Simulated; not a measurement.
A set of 12 reactions (carbene extrusion), with CCSD(T)/CBS values in kJ/mol:

| reaction | ΔE |
| --- | --- |
| `CNC[SiH2]Cl` → `[CH2]` (triplet) + `NC[SiH2]Cl` | 401.7 |
| `[SiH3]C[SiH]1CO1` → `[SiH3][SiH]1CO1` + `[CH2]` (triplet) | 487.8 |
| `CB1O[SiH2]1` → `B1O[SiH2]1` + `[CH2]` (triplet) | 493.0 |
| `CSC(C)S` → `[CH2]` (triplet) + `CSCS` | 438.6 |
| `[CH3][GeH]1[O][SiH2]1` → `[CH2]` (triplet) + `[O]1[SiH2][GeH2]1` | 475.2 |
| `CC#CC=S` → `C#CC=S` + `[CH2]` (triplet) | 462.4 |
| `[CH3][Mg][O][SiH3]` → `[CH2]` (triplet) + `[MgH][O][SiH3]` | 472.2 |
| `BN(C)CC` → `BN(C)C` + `[CH2]` (triplet) | 436.8 |
| `CC(=O)[Te][SiH3]` → `O=C[Te][SiH3]` + `[CH2]` (triplet) | 468.4 |
| `SCCCS` → `[CH2]` (triplet) + `SCCS` | 433.3 |
| `OCCCO` → `[CH2]` (triplet) + `OCCO` | 428.5 |
| `[CH3][GeH]` → `[CH2]` (triplet) + `[GeH2]` | 471.6 |

Computed with an electronic-structure code on PBE0-D4/def2-TZVP structures; ΔE is electronic, products minus reactants. CCSD(T)/CBS is the MP2 limit (def2-TZVPP, def2-QZVPP) plus CCSD(T) − MP2 in def2-TZVPP, frozen cores. This one scheme is used for every species. Functionals use def2-TZVPP. B3LYP here is the variant with VWN-RPA as its local correlation; programs differ in this. Triplets are unrestricted, without spin–orbit coupling. def2 core potentials past Kr. For Ge, Mg, Te outer-core shells are correlated without core-valence functions, which leaves a few kJ/mol of doubt a bond. Scalar relativity is left out up to krypton. One conformer a species, not always the lowest.

(1) Give the mean, mean absolute and largest difference (level minus CCSD(T)/CBS, kJ/mol) for: r2SCAN-D4, PBE0-D4, B3LYP-D4, ωB97X-V, B2PLYP, PBE, r2SCAN, B3LYP, HF/def2-TZVPP, MP2/def2-TZVPP, CCSD/def2-TZVPP, CCSD(T)/def2-TZVPP, MP2/CBS(def2), CCSD/CBS(def2). (Estimate.)

The largest T1 diagnostic in the set is 0.017, for `B1O[SiH2]1` (customary mark 0.02).

CCSD(T)/CBS is a level of theory with its own doubt, and the functionals carry their triple-zeta basis error, so these figures describe this set and don't rank the functionals.

Answers

(1) The calculation gave: 
| level | mean | mean absolute | largest |
| --- | --- | --- | --- |
| r2SCAN-D4 | -22.9 | 22.9 | -28.5 |
| PBE0-D4 | -3.7 | 5.3 | -11.4 |
| B3LYP-D4 | -9.0 | 9.0 | -15.5 |
| ωB97X-V | 8.6 | 8.9 | 14.6 |
| B2PLYP | -10.6 | 10.6 | -14.1 |
| PBE | -1.8 | 5.1 | -16.1 |
| r2SCAN | -24.7 | 24.7 | -29.3 |
| B3LYP | -18.8 | 18.8 | -25.4 |
| HF/def2-TZVPP | -149.9 | 149.9 | -163.4 |
| MP2/def2-TZVPP | 3.0 | 3.2 | 9.1 |
| CCSD/def2-TZVPP | -23.4 | 23.4 | -29.5 |
| CCSD(T)/def2-TZVPP | -12.0 | 12.0 | -17.5 |
| MP2/CBS(def2) | 15.0 | 15.0 | 21.2 |
| CCSD/CBS(def2) | -11.4 | 11.4 | -12.7 |

Wall-clock times of runs on species here (3 to 15 atoms): PBE0-D4/def2-TZVPP single point (25 runs), 0.5 to 10 s each on 2 to 4 threads; r2SCAN-D4/def2-TZVPP single point (25 runs), 0.91 to 12 s each on 2 to 4 threads; wB97X-V/def2-TZVPP single point (25 runs), 0.96 to 20 s each on 2 to 4 threads; MP2/def2-QZVPP single point (20 runs), 7 to 73 s each on 2 to 4 threads; PBE0-D4/def2-TZVP relaxation (25 runs), 2.4 to 72 s each on 2 to 4 threads, plus one NVIDIA H100 GPU for one of the runs; PBE0-D4/def2-TZVP vibrational analysis (18 runs), 1.9 s to 17 min each on 2 to 4 threads. They ran on various AMD EPYC, Arm Neoverse and Intel Xeon processors (where recorded). Some hosts and some GPUs were shared with other jobs. The program was a development build.
